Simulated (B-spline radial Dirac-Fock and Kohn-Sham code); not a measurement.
Widths and yields of inner-shell holes in Cm³⁺

System: Cm³⁺, configuration [Rn] 5f7, inside a Watson sphere of charge -3 and radius 2.2 Å (a model of the Madelung potential; inside it an electron's potential energy is raised by 19.6 eV).

Input of the calculation (task.json; shells as n, l, electrons):

```json
{"items": [{
  "Z": 96,
  "q": 3,
  "cfg": [[1, 0, 2], [2, 0, 2], [2, 1, 6], [3, 0, 2], [3, 1, 6], [3, 2, 10], [4, 0, 2], [4, 1, 6], [4, 2, 10], [4, 3, 14], [5, 0, 2], [5, 1, 6], [5, 2, 10], [5, 3, 7], [6, 0, 2], [6, 1, 6]],
  "A": 247,
  "rrms": 5.8153,
  "watson": [-3, 2.2],
  "do": ["binding", "quiet", "decay"],
  "holes": ["K", "L1", "L2", "L3", "M1", "M2", "M3", "M4", "M5", "N1", "N2", "N3", "N4", "N5", "N6", "N7"]
}]}
```

Run with: `python xray_run.py task.json out`

The computed values come from a radial finite-basis atomic code: independent-particle radiative and Coulomb Auger rates from relativistic LDA hole-state orbitals, with Dirac-Fock energies.

Partial widths are in eV. Coster-Kronig decay leaves a hole in the same principal shell; its rates are the weakest part of the model, often 1.5 to 2.5 times too large and more for N holes. Holes without an open Auger channel, or with an unreliable SCF state, are not listed.

```
 hole  radiative  Auger  Coster-Kronig  total  fluorescence yield  lifetime (fs)
   1s        108   2.22              0    110               0.980        0.00599
   2s       3.06   2.30           11.5   16.9               0.181         0.0390
2p1/2       5.24   3.14           2.53   10.9               0.481         0.0604
2p3/2       4.37   4.81              0   9.18               0.476         0.0717
   3s      0.151   1.75           18.1   20.0             0.00752         0.0329
3p1/2      0.161   1.85           13.4   15.4              0.0105         0.0426
3p3/2      0.181   2.67           8.60   11.5              0.0158         0.0575
3d3/2      0.241   3.67          0.358   4.27              0.0565          0.154
3d5/2      0.222   3.95              0   4.17              0.0532          0.158
   4s    0.00948  0.514           14.8   15.3            0.000618         0.0429
4p1/2     0.0115  0.555           11.8   12.4            0.000930         0.0531
4p3/2    0.00800  0.634           8.56   9.20            0.000869         0.0715
4d3/2    0.00544  0.758           6.05   6.81            0.000798         0.0966
4d5/2    0.00418  0.868           5.54   6.42            0.000651          0.103
4f5/2   0.000182  0.485              0  0.485            0.000376           1.36
4f7/2   0.000163  0.559              0  0.559            0.000292           1.18
```
